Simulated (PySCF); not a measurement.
PySCF job for AsF₂GaH₂, SMILES [F][Ga]([F])[AsH2], B3LYP/def2-TZVP. Coordinates come from a PBE0-D3(BJ)/def2-SVP optimisation.

```python
import numpy as np
from pyscf import gto, scf, dft, lo
from pyscf.data import radii
from pyscf.prop.polarizability import rks as pol

mol = gto.M(
    atom='''
    Ga   -0.78437623   -0.00837386    0.00000000
    As    1.59971494    0.06262917    0.00000000
    H     1.62167968   -0.98916924    1.10418537
    H     1.62167968   -0.98916925   -1.10418537
    F    -1.76212718    0.00950919   -1.44953351
    F    -1.76212718    0.00950919    1.44953350
    ''',
    basis='def2-TZVP',
    charge=0,
    spin=0,
    symmetry=True,
    max_memory=1600,
    verbose=4,
)
mf = dft.RKS(mol, xc='b3lyp').density_fit(auxbasis='def2-universal-jkfit')
mf.grids.level = 3
mf.conv_tol = 1e-10
mf.max_cycle = 100
mf.kernel()
mf.analyze()

# [left out here: the lines that compute and print the populations, bond orders and multipoles]
```

It prints:

```
PySCF version 2.14.0

[INPUT] verbose = 4
[INPUT] num. atoms = 6
[INPUT] num. electrons = 84
[INPUT] charge = 0
[INPUT] spin (= nelec alpha-beta = 2S) = 0
[INPUT] symmetry True subgroup None
[INPUT] Mole.unit = angstrom
[INPUT] Symbol           X                Y                Z      unit          X                Y                Z       unit  Magmom
[INPUT]  1 Ga    -0.784376230000  -0.008373860000   0.000000000000 AA   -1.482256253319  -0.015824302005   0.000000000000 Bohr   0.0
[INPUT]  2 As     1.599714940000   0.062629170000   0.000000000000 AA    3.023023113975   0.118351978709   0.000000000000 Bohr   0.0
[INPUT]  3 H      1.621679680000  -0.989169240000   1.104185370000 AA    3.064530456972  -1.869258954444   2.086607940052 Bohr   0.0
[INPUT]  4 H      1.621679680000  -0.989169250000  -1.104185370000 AA    3.064530456972  -1.869258973341  -2.086607940052 Bohr   0.0
[INPUT]  5 F     -1.762127180000   0.009509190000  -1.449533510000 AA   -3.329937766852   0.017969764766  -2.739221342279 Bohr   0.0
[INPUT]  6 F     -1.762127180000   0.009509190000   1.449533500000 AA   -3.329937766852   0.017969764766   2.739221323382 Bohr   0.0

nuclear repulsion = 536.107297740096
point group symmetry = Cs
symmetry origin: [ 2.24967135e-10 -2.69960875e-09 -2.02470654e-09]
symmetry axis x: [1.00000000e+00 2.55410051e-09 1.27469946e-09]
symmetry axis y: [ 2.55410050e-09 -1.00000000e+00  2.66866745e-10]
symmetry axis z: [-1.27469946e-09  2.66866882e-10  1.00000000e+00]
num. orbitals of irrep A' = 101
num. orbitals of irrep A" = 69
number of shells = 62
number of NR pGTOs = 311
number of NR cGTOs = 170
basis = def2-TZVP
ecp = {}


[settings echo left out]
init E= -4360.71309996228
HOMO (A') = -0.301484453439297  LUMO (A') = -0.0950807125390167  gap/eV = 5.61653
cycle= 1 E= -4361.70327461765  delta_E= -0.99  |g|= 1.28  |ddm|= 2.15
HOMO (A") = -0.206923212028972  LUMO (A') = -0.0669266760997838  gap/eV = 3.80950
cycle= 2 E= -4360.911772717  delta_E= 0.792  |g|= 2.63  |ddm|= 1.82
[...]
MO #96 (A' #60), energy= 1.30882284593074 occ= 0
MO #97 (A' #61), energy= 1.39421316585221 occ= 0
MO #98 (A' #62), energy= 1.46944927250258 occ= 0
MO #99 (A' #63), energy= 1.48760001966443 occ= 0
MO #100 (A" #37), energy= 1.51579985324634 occ= 0
MO #101 (A" #38), energy= 1.70373539180075 occ= 0
MO #102 (A' #64), energy= 1.85580168689548 occ= 0
MO #103 (A" #39), energy= 1.90744385646546 occ= 0
MO #104 (A' #65), energy= 1.91755604093465 occ= 0
MO #105 (A" #40), energy= 1.99516995807438 occ= 0
MO #106 (A" #41), energy= 2.04898384473235 occ= 0
MO #107 (A' #66), energy= 2.06024510738919 occ= 0
MO #108 (A' #67), energy= 2.09056659703909 occ= 0
MO #109 (A' #68), energy= 2.12503901210407 occ= 0
MO #110 (A" #42), energy= 2.13844574388629 occ= 0
MO #111 (A' #69), energy= 2.17058155729947 occ= 0
MO #112 (A' #70), energy= 2.21598470402267 occ= 0
MO #113 (A" #43), energy= 2.23589002423143 occ= 0
MO #114 (A' #71), energy= 2.25631205440558 occ= 0
MO #115 (A" #44), energy= 2.28414274362644 occ= 0
MO #116 (A' #72), energy= 2.34671992101739 occ= 0
MO #117 (A" #45), energy= 2.37292403134838 occ= 0
MO #118 (A' #73), energy= 2.39579782376769 occ= 0
MO #119 (A' #74), energy= 2.4128894306611 occ= 0
MO #120 (A" #46), energy= 2.43420143380877 occ= 0
MO #121 (A' #75), energy= 2.44154564006236 occ= 0
MO #122 (A" #47), energy= 2.54592645596626 occ= 0
MO #123 (A' #76), energy= 2.57916236647937 occ= 0
MO #124 (A" #48), energy= 2.68444252230147 occ= 0
MO #125 (A' #77), energy= 2.77804287042435 occ= 0
MO #126 (A" #49), energy= 2.92521716500668 occ= 0
MO #127 (A' #78), energy= 3.06092329224246 occ= 0
MO #128 (A' #79), energy= 3.12226182419086 occ= 0
MO #129 (A' #80), energy= 3.20769586557592 occ= 0
MO #130 (A" #50), energy= 3.21155646623834 occ= 0
MO #131 (A' #81), energy= 3.28130861749239 occ= 0
MO #132 (A' #82), energy= 3.30598489781881 occ= 0
MO #133 (A" #51), energy= 3.31040766842602 occ= 0
MO #134 (A' #83), energy= 3.37760597007073 occ= 0
MO #135 (A" #52), energy= 3.40117837512819 occ= 0
MO #136 (A' #84), energy= 3.4334560178732 occ= 0
MO #137 (A" #53), energy= 3.44668901362888 occ= 0
MO #138 (A" #54), energy= 3.47620927792582 occ= 0
MO #139 (A" #55), energy= 3.89295563909329 occ= 0
MO #140 (A' #85), energy= 3.97249301541738 occ= 0
MO #141 (A' #86), energy= 4.14208152558651 occ= 0
MO #142 (A" #56), energy= 4.2819859821634 occ= 0
MO #143 (A' #87), energy= 5.27967078991271 occ= 0
MO #144 (A' #88), energy= 5.98673715087467 occ= 0
MO #145 (A" #57), energy= 6.88076994238475 occ= 0
MO #146 (A" #58), energy= 6.88681788976846 occ= 0
MO #147 (A' #89), energy= 6.89318661382444 occ= 0
MO #148 (A" #59), energy= 6.89377596525362 occ= 0
MO #149 (A' #90), energy= 6.89448148369359 occ= 0
MO #150 (A" #60), energy= 6.89751789859041 occ= 0
MO #151 (A' #91), energy= 6.90106819233039 occ= 0
MO #152 (A' #92), energy= 6.90502111715413 occ= 0
MO #153 (A' #93), energy= 6.91499589808591 occ= 0
MO #154 (A' #94), energy= 6.91602121047926 occ= 0
MO #155 (A" #61), energy= 6.92097624562316 occ= 0
MO #156 (A" #62), energy= 6.94073602260771 occ= 0
MO #157 (A' #95), energy= 6.97288719611559 occ= 0
MO #158 (A" #63), energy= 6.98717282867052 occ= 0
MO #159 (A" #64), energy= 8.28030249439335 occ= 0
MO #160 (A" #65), energy= 8.30674948613244 occ= 0
MO #161 (A' #96), energy= 8.32260998096469 occ= 0
MO #162 (A' #97), energy= 8.32959433781697 occ= 0
MO #163 (A' #98), energy= 8.49547752269796 occ= 0
MO #164 (A' #99), energy= 8.53713949372395 occ= 0
MO #165 (A" #66), energy= 8.5449373721131 occ= 0
MO #166 (A" #67), energy= 8.61975155134689 occ= 0
MO #167 (A' #100), energy= 8.7968115565459 occ= 0
MO #168 (A" #68), energy= 8.83235070376013 occ= 0
MO #169 (A" #69), energy= 56.7621075094523 occ= 0
MO #170 (A' #101), energy= 56.8244232492804 occ= 0
 ** Mulliken pop on meta-lowdin orthogonal AOs  **
 ** Mulliken pop  **
pop of  0 Ga 1s           1.99997
pop of  0 Ga 2s           1.99960
pop of  0 Ga 3s           1.99573
pop of  0 Ga 4s           0.90592
pop of  0 Ga 5s           0.01108
pop of  0 Ga 6s           0.00083
pop of  0 Ga 2px          1.99996
pop of  0 Ga 2py          1.99996
pop of  0 Ga 2pz          1.99996
pop of  0 Ga 3px          1.99983
pop of  0 Ga 3py          1.99983
pop of  0 Ga 3pz          1.99983
pop of  0 Ga 4px          0.48831
pop of  0 Ga 4py          0.23696
pop of  0 Ga 4pz          0.31400
pop of  0 Ga 5px          0.01756
pop of  0 Ga 5py          0.00225
pop of  0 Ga 5pz          0.01553
pop of  0 Ga 6px          0.00043
pop of  0 Ga 6py          0.00015
pop of  0 Ga 6pz          0.00020
pop of  0 Ga 3dxy         1.99908
pop of  0 Ga 3dyz         1.99957
pop of  0 Ga 3dz^2        1.99855
pop of  0 Ga 3dxz         1.99745
pop of  0 Ga 3dx2-y2      1.99750
pop of  0 Ga 4dxy         0.00206
pop of  0 Ga 4dyz         0.00429
pop of  0 Ga 4dz^2        0.00521
pop of  0 Ga 4dxz         0.00226
pop of  0 Ga 4dx2-y2      0.00183
pop of  0 Ga 5dxy         0.00126
pop of  0 Ga 5dyz         0.00308
pop of  0 Ga 5dz^2        0.00245
pop of  0 Ga 5dxz         0.00088
pop of  0 Ga 5dx2-y2      0.00130
pop of  0 Ga 6dxy         0.00040
pop of  0 Ga 6dyz         0.00008
pop of  0 Ga 6dz^2        0.00027
pop of  0 Ga 6dxz         0.00087
pop of  0 Ga 6dx2-y2      0.00026
pop of  0 Ga 4f-3         0.00059
pop of  0 Ga 4f-2         0.00098
pop of  0 Ga 4f-1         0.00069
pop of  0 Ga 4f+0         0.00164
pop of  0 Ga 4f+1         0.00124
pop of  0 Ga 4f+2         0.00070
pop of  0 Ga 4f+3         0.00086
pop of  1 As 1s           1.99997
pop of  1 As 2s           1.99965
pop of  1 As 3s           1.99878
pop of  1 As 4s           1.62793
pop of  1 As 5s           0.00172
pop of  1 As 6s           0.00142
pop of  1 As 2px          1.99997
pop of  1 As 2py          1.99997
pop of  1 As 2pz          1.99997
pop of  1 As 3px          1.99978
pop of  1 As 3py          1.99979
pop of  1 As 3pz          1.99977
pop of  1 As 4px          1.18443
pop of  1 As 4py          1.24871
pop of  1 As 4pz          0.92572
pop of  1 As 5px          0.00448
pop of  1 As 5py          0.00513
pop of  1 As 5pz          0.00978
pop of  1 As 6px          0.00115
pop of  1 As 6py          0.00145
pop of  1 As 6pz          0.00328
pop of  1 As 3dxy         1.99973
pop of  1 As 3dyz         1.99953
pop of  1 As 3dz^2        1.99969
pop of  1 As 3dxz         1.99972
pop of  1 As 3dx2-y2      1.99968
pop of  1 As 4dxy         0.00342
pop of  1 As 4dyz         0.00760
pop of  1 As 4dz^2        0.00239
pop of  1 As 4dxz         0.00123
pop of  1 As 4dx2-y2      0.00742
pop of  1 As 5dxy         0.00035
pop of  1 As 5dyz         0.00063
pop of  1 As 5dz^2        0.00029
pop of  1 As 5dxz         0.00024
pop of  1 As 5dx2-y2      0.00028
pop of  1 As 6dxy         0.00001
pop of  1 As 6dyz         0.00003
pop of  1 As 6dz^2        0.00001
pop of  1 As 6dxz         0.00001
pop of  1 As 6dx2-y2      0.00003
pop of  1 As 4f-3         0.00010
pop of  1 As 4f-2         0.00002
pop of  1 As 4f-1         0.00075
pop of  1 As 4f+0         0.00004
pop of  1 As 4f+1         0.00017
pop of  1 As 4f+2         0.00004
pop of  1 As 4f+3         0.00024
pop of  2 H 1s            0.97095
pop of  2 H 2s            0.00424
pop of  2 H 3s            0.00087
pop of  2 H 2px           0.00026
pop of  2 H 2py           0.00178
pop of  2 H 2pz           0.00170
pop of  3 H 1s            0.97095
pop of  3 H 2s            0.00424
pop of  3 H 3s            0.00087
pop of  3 H 2px           0.00026
pop of  3 H 2py           0.00178
pop of  3 H 2pz           0.00170
pop of  4 F 1s            1.99996
pop of  4 F 2s            1.85836
pop of  4 F 3s            0.00159
pop of  4 F 4s            0.00033
pop of  4 F 5s            0.00003
pop of  4 F 2px           1.88923
pop of  4 F 2py           1.90571
pop of  4 F 2pz           1.82957
pop of  4 F 3px           0.00205
pop of  4 F 3py           0.00141
pop of  4 F 3pz           0.00109
pop of  4 F 4px           0.00017
pop of  4 F 4py           0.00008
pop of  4 F 4pz           0.00034
pop of  4 F 3dxy          0.00035
pop of  4 F 3dyz          0.00068
pop of  4 F 3dz^2         0.00133
pop of  4 F 3dxz          0.00181
pop of  4 F 3dx2-y2       0.00040
pop of  4 F 4dxy          0.00005
pop of  4 F 4dyz          0.00008
pop of  4 F 4dz^2         0.00021
pop of  4 F 4dxz          0.00034
pop of  4 F 4dx2-y2       0.00006
pop of  4 F 4f-3          0.00000
pop of  4 F 4f-2          0.00001
pop of  4 F 4f-1          0.00001
pop of  4 F 4f+0          0.00002
pop of  4 F 4f+1          0.00005
pop of  4 F 4f+2          0.00002
pop of  4 F 4f+3          0.00000
pop of  5 F 1s            1.99996
pop of  5 F 2s            1.85836
pop of  5 F 3s            0.00159
pop of  5 F 4s            0.00033
pop of  5 F 5s            0.00003
pop of  5 F 2px           1.88923
pop of  5 F 2py           1.90571
pop of  5 F 2pz           1.82957
pop of  5 F 3px           0.00205
pop of  5 F 3py           0.00141
pop of  5 F 3pz           0.00109
pop of  5 F 4px           0.00017
pop of  5 F 4py           0.00008
pop of  5 F 4pz           0.00034
pop of  5 F 3dxy          0.00035
pop of  5 F 3dyz          0.00068
pop of  5 F 3dz^2         0.00133
pop of  5 F 3dxz          0.00181
pop of  5 F 3dx2-y2       0.00040
pop of  5 F 4dxy          0.00005
pop of  5 F 4dyz          0.00008
pop of  5 F 4dz^2         0.00021
pop of  5 F 4dxz          0.00034
pop of  5 F 4dx2-y2       0.00006
pop of  5 F 4f-3          0.00000
pop of  5 F 4f-2          0.00001
pop of  5 F 4f-1          0.00001
pop of  5 F 4f+0          0.00002
pop of  5 F 4f+1          0.00005
pop of  5 F 4f+2          0.00002
pop of  5 F 4f+3          0.00000
 [note: PySCF takes these on meta-Lowdin orbitals]
 ** Mulliken atomic charges  **
charge of    0Ga =      0.98678
charge of    1As =     -0.03652
charge of    2H =      0.02020
charge of    3H =      0.02020
charge of    4F =     -0.49533
charge of    5F =     -0.49533
Dipole moment(X, Y, Z, Debye):  3.37048, -0.32769, -0.00000
Mulliken charges [ 0.7536 -0.148   0.0707  0.0707 -0.3735 -0.3735] spin [0. 0. 0. 0. 0. 0.]
lowdin charges [-0.0101  0.2159  0.0166  0.0166 -0.1195 -0.1195] spin [0. 0. 0. 0. 0. 0.]
meta_lowdin charges [ 0.9868 -0.0365  0.0202  0.0202 -0.4953 -0.4953] spin [0. 0. 0. 0. 0. 0.]
IAO charges [ 1.0674 -0.0091 -0.0017 -0.0017 -0.5274 -0.5274] spin [0. 0. 0. 0. 0. 0.]
bond order Ga1-As2: Mayer 1.070, Wiberg (Lowdin) 1.478
bond order Ga1-H3: Mayer 0.021, Wiberg (Lowdin) 0.114
bond order As2-H3: Mayer 0.948, Wiberg (Lowdin) 0.944
bond order Ga1-H4: Mayer 0.021, Wiberg (Lowdin) 0.114
bond order As2-H4: Mayer 0.948, Wiberg (Lowdin) 0.944
bond order Ga1-F5: Mayer 0.976, Wiberg (Lowdin) 1.541
bond order Ga1-F6: Mayer 0.976, Wiberg (Lowdin) 1.541
dipole / D [ 3.3705 -0.3277 -0.    ] traceless quadrupole (Buckingham) / D A [[-4.8874 -1.3844 -0.    ]
 [-1.3844  8.5838  0.    ]
 [-0.      0.     -3.6965]]
ESP charges [ 0.8023 -0.0675  0.0231  0.0231 -0.3904 -0.3904]
Isotropic polarizability 56.5335323451
Polarizability anisotropy 24.8764684185
```

Self-consistency was reached.

Cost: about 30 core-seconds (a rough figure).
